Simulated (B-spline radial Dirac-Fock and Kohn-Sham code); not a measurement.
# X-ray scattering factor of Yb³⁺

System: the Yb³⁺ ion, 1s2 2s2 2p6 3s2 3p6 3d10 4s2 4p6 4d10 4f12 5s2 5p6 5d1 (an excited configuration).

These are calculated numbers from a B-spline atomic structure program; the model is Dirac-Fock densities. f₀ is the Fourier transform of the spherical electron density, S the Waller-Hartree incoherent function, and s = sin θ/λ. The electron scattering factor follows from the Mott-Bethe formula f_e = 0.023934 Å⁻¹·(Z − f₀)/s².

```
s (Å⁻¹)      f₀       S  f_e (Å)
      0  67.000   0.000        –
   0.05  66.375   0.667   34.701
   0.06  66.106   0.947   25.886
   0.07  65.793   1.267   20.549
   0.09  65.042   2.009   14.651
   0.11  64.140   2.859   11.591
   0.14  62.554   4.261    9.093
   0.18  60.115   6.228    7.302
   0.22  57.460   8.186    6.201
   0.27  54.044  10.542    5.238
   0.34  49.405  13.648    4.264
   0.43  44.039  17.298    3.361
   0.54  38.506  21.164    2.585
   0.68  32.776  25.264    1.927
   0.85  27.274  29.513    1.415
   1.06  22.285  34.069    1.016
   1.33  18.217  39.107    0.701
   1.67  15.224  44.234    0.470
   2.09  12.519  48.722    0.315
   2.61   9.557  52.440    0.212
   3.27   6.880  55.704    0.141
    4.1   5.230  58.572    0.092
   5.13   4.255  60.988    0.060
```

f₀ starts at the number of electrons, 67, and has fallen to half at s ≈ 0.66 Å⁻¹. The sum of ⟨r²⟩ over the electrons is 34.42 bohr². For an ion f_e diverges as s goes to zero, because of the net charge.
